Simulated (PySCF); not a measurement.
Level of theory: PySCF, delta-SCF UKS SCAN, pcX-2 on the ionised atom, pcseg-1 elsewhere, spin-free X2C. Geometries: PBE0-D3(BJ)/def2-SVP; isolated species, one conformer each. Values against the vacuum level.

Question: Rank by computed C 1s binding energy, lowest first.
A. C5 in `[CH3:1][CH2:2][SiH:3]1[CH2:4][CH2:5][O:6][CH2:7][CH2:8]1`
B. C1 in `[CH3:1][O:2][CH2:3][C@H:4]1[CH2:5][CH2:6][SiH2:7][CH2:8]1`
C. C5 in `[CH3:1][C:2](=[O:3])[SiH2:4][C:5]([CH3:6])([CH3:7])[CH3:8]`

Answer: C (290.14 eV), A (291.85 eV), B (292.11 eV).

The highest is bonded to O and 3 H, the lowest to 3 C and Si; the range is 1.97 eV.

Question: Order these sites by rising O 1s binding energy.
A. Oxygen in `CC[SiH]1CCOCC1`
B. Oxygen in `CC(=O)[SiH2]C(C)(C)C`
C. Oxygen in `COC[C@H]1CC[SiH2]C1`
D. Oxygen in `O=S(F)F`

Answer: B (537.61 eV), A (537.95 eV), C (538.22 eV), D (539.86 eV).

From the lowest up, the atoms are bonded to: C (double bond) (537.61); 2 C (537.95); 2 C (538.22); S (double bond) (539.86).

Timing: 4 timed runs behind this (inputs of 4 to 22 atoms) took 5.8 s to 7.6 min of wall time each, on one thread of Arm Neoverse N1 or Arm Neoverse V1. The hosts were shared with other jobs, which can slow a run.
